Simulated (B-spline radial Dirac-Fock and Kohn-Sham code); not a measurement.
# Magnetic form factor of the 3d shell of U⁷¹⁺

System: U⁷¹⁺, configuration [Ar] 3d3.

Calculated with a B-spline atomic structure program, using Dirac-Fock densities. ⟨j_K⟩ is the integral of the 3d radial density with the spherical Bessel function j_K(4πsr), s = sin θ/λ.

```
s (Å⁻¹)    ⟨j0⟩    ⟨j2⟩    ⟨j4⟩
      0  1.0000  0.0000  0.0000
   0.07  0.9993  0.0003  0.0000
   0.08  0.9991  0.0004  0.0000
    0.1  0.9986  0.0006  0.0000
   0.12  0.9980  0.0008  0.0000
   0.15  0.9969  0.0013  0.0000
   0.18  0.9955  0.0018  0.0000
   0.22  0.9933  0.0027  0.0000
   0.27  0.9899  0.0041  0.0000
   0.33  0.9849  0.0060  0.0000
   0.41  0.9768  0.0093  0.0000
    0.5  0.9656  0.0136  0.0001
   0.61  0.9493  0.0201  0.0002
   0.75  0.9243  0.0298  0.0004
   0.92  0.8883  0.0436  0.0008
   1.13  0.8363  0.0630  0.0018
   1.39  0.7629  0.0894  0.0039
```

Radial moments of the shell: ⟨r²⟩ = 0.01899, ⟨r⁴⟩ = 0.0006010, ⟨r⁶⟩ = 2.857e-05 in powers of bohr.
